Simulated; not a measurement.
Correlation energies from several functionals, in hartree. Species: Fr4+ [Hg] 6p3; Sb [Kr] 4d10 5s2 5p3; No2+ [Rn] 5f14; H 1s1. All-electron calculation, non-relativistic Kohn-Sham, PBE, spin-polarised, spherical densities, point nucleus. Program: a radial shooting solver on a logarithmic mesh with Libxc functionals. Every spin shell is full or empty, so the densities are truly spherical. Functionals are evaluated on that one density, not self-consistently.

functional,Fr4+,Sb,No2+,H
PW92,-8.8839,-4.8336,-10.912,-0.021956
VWN5,-8.9199,-4.8551,-10.955,-0.021915
Wigner,-4.4537,-2.6493,-5.4573,0
PBE,-5.2247,-2.7024,-6.5833,-0.0057073
PBEsol,-5.8445,-3.0585,-7.3222,-0.0076592
P86,-5.8721,-3.0653,-7.3593,-0.0023858
AM05,-8.3879,-4.5055,-10.341,-0.019181
OP (B88),-4.4850,-2.4749,-5.5386,0
revTPSS,-5.2604,-2.7364,-6.6242,0
SCAN,-5.2518,-2.6999,-6.6441,0
r2SCAN,-5.2707,-2.7166,-6.6479,0
Tao-Mo,-5.1125,-2.6092,-6.4668,0

Time and hardware: 4 timed runs behind this needed 0.1 to 0.48 s of wall time each, on one thread (processor not recorded).
